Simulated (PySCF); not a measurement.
CH4BClF2O, neutral, multiplicity 1. Atoms are numbered in the order given.

```xyz
10

B      0.3401     0.0781     0.4825
F     -0.0881     1.2977     0.8946
F      1.6112    -0.2321     0.8260
Cl    -0.8950    -1.2542     0.6317
C     -0.5496     0.8931    -1.9229
O      0.5233     0.2743    -1.1854
H     -0.7023     1.9280    -1.5871
H     -1.4399     0.2927    -1.7042
H     -0.3156     0.8475    -2.9946
H      1.3747     0.7188    -1.3311
```
Charge 0, spin multiplicity 1.

Coordinates come from a B3LYP-D3(BJ)/def2-SVP optimisation.

All values below come from B3LYP/pcSseg-1 (PySCF).

GIAO shieldings, no solvent; atoms listed in one row are averaged. δ = σ(ref) − σ: ¹¹B against BF3 (σ = 86.3 ppm); ¹⁹F against CFCl3 (σ = 161.7 ppm); ³⁵Cl against HCl (σ = 933.3 ppm); ¹³C against TMS (σ = 181.3 ppm); ¹⁷O against H2O (σ = 333.8 ppm); ¹H against TMS (σ = 31.68 ppm), references at their B3LYP-D3(BJ)/def2-TZVP geometries, non-relativistic (without spin–orbit terms, shifts of atoms bonded to Cl or Br come out too high).

```
nucleus       atoms  count  δ (ppm)
-------  ----------  -----  -------
¹¹B              B1      1     -4.7
¹⁹F              F3      1   -140.6
¹⁹F              F2      1   -144.6
³⁵Cl            Cl4      1     14.0
¹³C              C5      1     57.0
¹⁷O              O6      1     73.9
¹H       H7, H8, H9      3     4.15
¹H              H10      1     2.64
```
